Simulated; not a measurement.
Gas-phase electronic energies from the program, PBE0-D4/def2-TZVP geometries. CCSD(T)/CBS adds triple-zeta CCSD(T) − MP2 to the extrapolated MP2 energy (def2 sets, frozen cores). Functionals use def2-TZVPP. For Ge outer-core shells are correlated without core-valence functions, which leaves a few kJ/mol of doubt a bond. Scalar relativity is left out up to krypton. One conformer a species, not always the lowest.

Reaction (cleavage of the Ge–Ge bond): `[Cl][GeH2][GeH2][Cl]` + `OC(F)(F)F` → `FC(F)(F)[O][GeH2][Cl]` + `[Cl][GeH3]`

`[Cl][GeH2][GeH2][Cl]`:

```xyz
8

Cl    1.826    0.382    1.905
Ge    0.182   -0.683    1.000
Ge   -0.488    0.602   -0.948
Cl    1.094    0.390   -2.400
H    -0.925   -0.773    2.062
H     0.699   -2.077    0.622
H    -0.620    2.098   -0.636
H    -1.768    0.061   -1.605
```

`OC(F)(F)F`:

Cartesian coordinates in Å:
```
O -0.672 0.680 0.526
C 0.070 -0.291 -0.027
F -0.062 -0.334 -1.359
F -0.318 -1.450 0.472
F 1.377 -0.135 0.222
H -0.395 1.530 0.166
```

`FC(F)(F)[O][GeH2][Cl]`:

Cartesian coordinates in Å:
```
F -0.933 -1.455 0.401
C -1.320 -0.301 -0.181
F -2.529 -0.004 0.284
F -1.437 -0.549 -1.487
O -0.479 0.696 0.067
Ge 1.290 0.495 0.336
Cl 2.140 -0.381 -1.412
H 1.754 1.939 0.473
H 1.515 -0.440 1.520
```

`[Cl][GeH3]`:

Z-matrix (Å, degrees):
```
Ge
Cl 1 2.155
H 1 1.532 2 107.1
H 1 1.532 2 107.1 3 -120.0
H 1 1.532 2 107.1 3 120.0
```

```
             level  ΔE (kJ/mol)
            PBE-D4          5.1
         r2SCAN-D4         -7.0
           ωB97X-V        -13.8
           ωB97M-V        -10.1
               PBE          5.2
     HF/def2-TZVPP        -24.3
SCS-MP2/def2-TZVPP        -16.5
   CCSD/def2-TZVPP        -11.6
```

**Question.** What does CCSD(T)/CBS give? (Estimate.)

**Answer.** Computed: -6.9 kJ/mol. The listed levels differ from it by 12.0, -0.1, -6.9, -3.2, 12.1, -17.4, -9.6, -4.7 kJ/mol.

Largest T1 diagnostic among the species: 0.011.

In def2-TZVPP, CCSD(T) changes the Hartree–Fock value by +13.0 kJ/mol (the triples alone add +0.3 kJ/mol) and MP2 changes it by +13.0 kJ/mol.

CCSD(T)/CBS has its own doubt, a few kJ/mol and more with outer-core shells, so smaller differences from it don't rank the levels.

Wall times of runs on species here (5 to 9 atoms): PBE-D4/def2-TZVPP single point (4 runs), 1 to 2.4 s each on 2 to 4 threads, plus one NVIDIA H100 GPU for one of the runs; wB97X-V/def2-TZVPP single point (4 runs), 2.2 to 9.5 s each on 2 to 4 threads, plus one NVIDIA H100 GPU for one of the runs; wB97M-V/def2-TZVPP single point (4 runs), 3.2 to 14 s each on 2 to 4 threads, plus one NVIDIA H100 GPU for one of the runs; PBE0-D4/def2-TZVP vibrational analysis (3 runs), 14 s to 2.1 min each on 2 to 4 threads. They ran on AMD EPYC 7R13 or Arm Neoverse V2 (where recorded). Some hosts and some GPUs were shared with other jobs. The program was a development build.
